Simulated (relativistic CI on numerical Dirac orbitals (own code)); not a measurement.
**Cf2+: M4,5 absorption edge**

Computed with this model: Dirac-Coulomb-Breit CI, KLI orbitals optimised for each configuration, model QED, multiplet model of core-to-valence dipole absorption, unscaled Slater integrals; configurations [Rn] 5f10 → [Ar] 3d9 4s2 4p6 4d10 4f14 5s2 5p6 5d10 5f11 6s2 6p6; 300 K; Lorentzian 3 eV and Gaussian 0.5 eV FWHM. Energies are those of the free ion, without screening or charge transfer. The branching ratio is the share of the lower-energy edge in the whole absorption, uncertain by about 0.02 where the edges overlap. S is read from ⟨S²⟩ = S(S + 1).

Case free ion, the dichroism is that of the ground state at zero temperature, magnetised by magnetic field 10 T along z. The dichroism I(Δm = −1) − I(Δm = +1), over the sum of the three polarisations, integrates to -0.4899 on the lower edge and -0.0269 on the upper edge. The branching ratio is 0.939.

Q: Use the orbital sum rule with 4 holes to get ⟨Lz⟩.

A: For a d → f edge ⟨Lz⟩ = 3 × n_h × (sum of both integrals) in this sign convention = -6.20; the ground state itself has ⟨Lz⟩ = -6.20 and ⟨Sz⟩ = -1.80. The rule assumes one radial integral for both edges, which relativistic orbitals only approach.
